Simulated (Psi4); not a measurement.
H4Al2Br2, singlet, geometry from GFN2-xTB (such geometries of metal compounds can be far from the true shape), with bond 7-2 at 1.6 times its length. Base run: BLYP/3-21G run with Psi4.

Input for Psi4:
```
memory 2 GB

molecule mol {
0 1
Al    1.642276    0.010345    0.004045
Al   -1.642220   -0.010356   -0.014179
Br   -0.011294    1.791732    0.000344
H     2.309321    0.016102    1.384940
H     2.311322    0.013001   -1.376158
Br    0.011268   -1.791727    0.004384
H    -2.733973   -0.014752    2.183274
H    -2.295890   -0.016036   -1.401721
}

set {
  basis 3-21g
  reference rks
}

energy('blyp')
print_variables()
```

Each row names what was changed in the base input (with any setting that the change needs).

```csv
change,ΔE vs base (µEh),SCF cycles,grid points,basis functions
base,0.0,8,171728,80
dft_radial_scheme = mura,-15.8,8,174383,80
dft_spherical_points = 974,-4.6,8,550070,80
scf_type = pk,602,8,171728,80
cholesky_tolerance = 1e-3 (with scf_type cd),-8830,8,171728,80
scf_initial_accelerator = ediis,0.0,8,171728,80
e_convergence = 1e-8,0.0,9,171728,80
level_shift = 0.3,0.0,8,171728,80
dft_radial_scheme = becke,39.0,8,152067,80
basis_guess = true,0.0,1,171728,80
dft_spherical_points = 434,-15.1,8,245420,80
e_convergence = 1e-4,0.0,8,171728,80
scf_type = mem_df,0.0,8,171728,80
```
